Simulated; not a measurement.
Reaction (ligand exchange at the Si–N bond): `C=N[SiH2]Br` + `[OH][AlH2]` → `[AlH2][O][SiH2]Br` + `C=N`

Gas-phase electronic energies from the program, PBE0-D4/def2-TZVP geometries. CBS: MP2 limit from def2 TZ/QZ plus the TZ coupled-cluster correction, frozen cores. This one scheme is used for every species. Functionals use def2-TZVPP. For Br outer-core shells are correlated without core-valence functions, which leaves a few kJ/mol of doubt a bond. Scalar relativity is left out up to krypton. One conformer a species, not always the lowest.

(1) Is it downhill or uphill in electronic energy at CCSD(T)/CBS, and by how much? (Best estimate.)

(2) What do these levels give: PBE-D4, r2SCAN-D4, ωB97X-V, PBE, MP2/def2-TZVPP, HF/CBS(def2)? (An estimate is asked.)

Largest T1 diagnostic among the species: 0.012.

## Answers

(1) Computed: Downhill: ΔE = -0.88 eV.

(2) Computed: PBE-D4 -0.76, r2SCAN-D4 -0.85, ωB97X-V -0.87, PBE -0.76, MP2/def2-TZVPP -0.85, HF/CBS(def2) -1.04 eV.

From PBE to PBE0 (25 % exact exchange), in def2-TZVPP and without D4, ΔE moves by −0.06 eV. In def2-TZVPP, CCSD(T) changes the Hartree–Fock value by +0.14 eV (the triples alone add +0.03 eV) and MP2 changes it by +0.18 eV.

Wall times of runs on species here (5 to 8 atoms): PBE0-D4/def2-TZVPP single point (4 runs), 0.7 to 2.5 s each; PBE0-D4/def2-TZVP vibrational analysis (3 runs), 11 to 72 s each. They ran on 2 to 4 threads of Arm Neoverse V2 or Intel Xeon 6975P-C (where recorded). Some hosts were shared with other jobs. The program was a development build.
